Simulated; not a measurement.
Results of a calculation; reference values are marked as such.
Q: Excited configurations of Cf+: one electron is placed in a higher orbital outside [Rn] 5f10. The ground configuration is [Rn] 5f10 7s1. Level of theory: Dirac Kohn-Sham, BLYP, spin-unpolarised, spherical densities, point nucleus; open shells fill j = l - 1/2 first (a radial shooting solver on a logarithmic mesh with Libxc functionals). Excitation = E - E(ground); binding = E(ion) - E, where the ion is the core of charge +2; n* = 2/sqrt(2 binding) in atomic units, and the quantum defect is n - n*.

| outer orbital | excitation (eV) | binding (eV) | n* | quantum defect | eigenvalue (eV) | <r> (bohr) |
|---|---|---|---|---|---|---|
| 6d3/2 | 2.718 | 9.742 | 2.364 | 3.636 | -6.136 | 3.068 |
| 6f5/2 | 9.046 | 3.414 | 3.993 | 2.007 | -2.341 | 8.743 |
| 7d3/2 | 7.906 | 4.554 | 3.457 | 3.543 | -3.368 | 7.757 |

Estimate the row for 7p1/2.

A: excitation (eV) 3.506; binding (eV) 8.954; n* 2.465; quantum defect 4.535; eigenvalue (eV) -6.531; <r> (bohr) 4.384. The Delta-SCF ionisation energy is 12.460 eV (NIST Atomic Spectra Database: 12.0 eV, semi-empirical). Self-interaction in the functional shifts the binding energies and quantum defects, so they are the method's values and not measured ones. Spin polarisation and multiplet splitting are left out, so open shells lie too high by an amount that depends on their filling.

Beside tabulated values, note that spin-unpolarised runs miss the spin-polarisation part of the exchange energy of open shells.

Run times: 6 timed runs behind this needed 0.17 to 0.25 s of wall time each (median 0.18 s), on one thread (processor not recorded).
